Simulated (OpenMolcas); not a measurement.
# Pa4+ in a point-charge field

Pa4+ among 6 point charges of -0.5 e arranged as an octahedron (Oh), 2.69 Å from the ion.

- Program: OpenMolcas 26.06
- Method: CASSCF
- Basis: ANO-RCC-VDZP [8s7p5d3f1g]
- Scalar Hamiltonian: DKH2, point nucleus
- Active space: 1 electron in 7 orbitals (5f)
- State averaging: 2S+1 = 2 odd, 7 roots
- Spin-orbit coupling: state interaction with AMFI integrals over the reference wave functions

The lowest spin-free states (labels of O, the rotations of Oh), above the lowest:

```tsv
State	Degeneracy	E (cm-1)	Free-ion L (%)
2A2	1	0.0	F (100)
2T2	3	259.6	F (100)
2T1	3	544.3	F (100)
```

The lowest levels with spin-orbit coupling:

```tsv
E (cm-1)	Degeneracy	Label	2S+1	J	|mJ| (%)	g
0.0	2	Γ7	2	2.50	3/2 (83)	1.40 1.40 1.40
280.3	4	Γ8	2	2.50	1/2 (50)	
6352	2	Γ7	2	3.50	5/2 (75)	3.40 3.40 3.40
6611	4	Γ8	2	3.50	3/2 (37)	
6796	2	Γ6	2	3.50	1/2 (58)	2.67 2.67 2.67
```

Powder χT (cm3 K/mol): 0.19 at 2 K, 0.214 at 10 K, 0.336 at 50 K, 0.483 at 100 K, 0.668 at 200 K, 0.739 at 300 K. The effective moment at 300 K is 2.828 √(χT) = 2.43 μB.

Hund's rules give f1 the level 2F5/2 with g = 0.857, so an isolated free-ion multiplet has χT = g² J(J+1) / 8 = 0.804 cm3 K/mol. The computed 0.739 at 300 K differs by -8 %, through the field's splitting, the mixing of terms and any other multiplet in reach.

Stevens parameters of the J = 5/2 multiplet, which is 280 cm-1 wide (cm-1, z along the main axis): B40 = 7.783e-01, B44 = 3.894e+00.

Point charges carry no covalency, so the field is a model and not that of real ligands. No measured value stands beside these numbers.

The OpenMolcas run behind this took 2.1 s of wall time on one thread (processor not recorded). Launch command: `OMP_NUM_THREADS=1 MOLCAS_MEM=2252 MOLCAS_PROJECT=a pymolcas a.inp > a.log`.
